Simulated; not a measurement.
Results of a calculation; reference values are marked as such.
Nd, 60 electrons, occupied as [Xe] 4f4 6s2. Level of theory: Dirac Kohn-Sham, exchange-only PBE, spin-unpolarised, spherical densities, point nucleus; open shells fill j = l - 1/2 first (a radial shooting solver on a logarithmic mesh with Libxc functionals).

Unscreened Slater integrals over Kohn-Sham orbitals (eV). Large and small components are both included. Empty in this configuration: 5d3/2.

integral           value
F0(4f5/2,4f5/2)   23.162
F2(4f5/2,4f5/2)   10.430
F4(4f5/2,4f5/2)   6.4425
F0(4f5/2,6s1/2)   7.0321
G3(4f5/2,6s1/2)  0.32060
F0(4f5/2,5p3/2)   16.100
F2(4f5/2,5p3/2)   5.8952
G2(4f5/2,5p3/2)   3.5626
G4(4f5/2,5p3/2)   2.6346
F0(4f5/2,5p1/2)   16.785
G2(4f5/2,5p1/2)   3.9699
F0(4f5/2,5d3/2)   9.8007
F2(4f5/2,5d3/2)   2.3654
G1(4f5/2,5d3/2)   1.5448
G3(4f5/2,5d3/2)   1.0650
F0(6s1/2,6s1/2)   5.3967
F0(6s1/2,5p3/2)   6.8155
G1(6s1/2,5p3/2)  0.49488
F0(6s1/2,5p1/2)   6.8498
G1(6s1/2,5p1/2)  0.41547
F0(6s1/2,5d3/2)   6.0001
G2(6s1/2,5d3/2)   2.1345
F0(5p3/2,5p3/2)   13.889
F2(5p3/2,5p3/2)   7.4441
F0(5p3/2,5p1/2)   14.260
G2(5p3/2,5p1/2)   7.5871
F0(5p3/2,5d3/2)   9.2724
F2(5p3/2,5d3/2)   3.8981
G1(5p3/2,5d3/2)   4.3158
G3(5p3/2,5d3/2)   2.6125
F0(5p1/2,5p1/2)   14.670
F0(5p1/2,5d3/2)   9.3789
G1(5p1/2,5d3/2)   4.0021
F0(5d3/2,5d3/2)   7.2933
F2(5d3/2,5d3/2)   3.4666

The calculation behind this took 0.26 s (wall time) on one thread (processor not recorded).
